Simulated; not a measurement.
Saddle point of CH₇BBrN, singlet (CH₆BN ([BH2][NH][CH3]) + HBr → BH₂Br ([BH2][Br]) + CH₅N ([CH3][NH2]) (still joined by a long B–N bond); bonds formed: B1–Br7, N2–H6; bonds broken: H6–Br7; bonds weakened to dative contacts: B1–N2), PBE0-D4/def2-TZVP structure:

```
11
angstrom
B -0.9677 0.7035 0.6102
N 0.2157 -0.1577 0.4518
C 0.2857 -1.1870 -0.5849
H -1.1065 1.2609 1.6497
H -1.7700 0.7080 -0.2660
H 0.7980 0.9004 -0.0011
Br 0.9295 2.4933 -0.5904
H 0.7033 -0.4053 1.3038
H -0.0780 -0.7580 -1.5181
H 1.3181 -1.5066 -0.7273
H -0.3281 -2.0516 -0.3277
```

Energies are electronic, without zero-point energy. Barriers and step energies count from the start structure reached by relaxing down the imaginary mode; all methods use the PBE0-D4 structures, on which another method's saddle can fall below an end. Program: an electronic-structure code. Basis: def2-TZVPP, with def2-QZVPP for the basis limit. Cores are frozen in the correlated methods. Filled d shells of the heavier atoms are correlated. The def2 sets are not built for correlating such inner shells, so the correlated values are less sure here. B3LYP uses VWN-RPA correlation. Extrapolation: Hartree–Fock as exp(−7.88 √X), correlation as X^−2.97.

```
      method  barrier (eV)  step energy (eV)
       SPW92         0.313            -0.908
      PBE-D4         0.480            -0.720
     BLYP-D4         0.577            -0.515
   r2SCAN-D4         0.472            -0.757
      B97M-V         0.678            -0.675
     PBE0-D4         0.513            -0.815
    B3LYP-D4             ?            -0.605
  r2SCAN0-D4             ?            -0.829
    BHLYP-D4         0.635            -0.695
CAM-B3LYP-D4         0.643            -0.646
     wB97X-V         0.625            -0.768
     wB97M-V         0.634            -0.745
      B2PLYP         0.636            -0.646
    PBE-QIDH         0.549            -0.877
  RPA on PBE         0.724            -0.696
          HF             ?            -0.571
         MP2         0.590            -0.824
        CCSD         0.711            -0.738
     CCSD(T)         0.672            -0.752
```

Fill in the withheld barriers. (To be estimated.)

The calculation gives: r2SCAN0-D4 0.501; B3LYP-D4 0.600; HF 0.806 eV. Each is the energy of the saddle less that of the start structure, by the same method.

For comparison, the barrier by CCSD(T) at an estimated basis limit (MP2 extrapolated from triple and quadruple zeta, plus CCSD(T) − MP2 in triple zeta) is 0.623 eV.

The T1 diagnostic stays at or below 0.010.

Labels in which every atom is bracketed show which atoms are joined, not bond orders.

For scale, one of the runs: CCSD(T)/def2-TZVPP, 239 basis functions, launched by `dft run in.yaml --threads 8 --pin off --events-out ev --progress --plain --max-ram 19148MiB`. The run took 99 s on 8 CPU threads of an Arm Neoverse V1 (shared host), with 4.8 GiB of host memory at its peak.
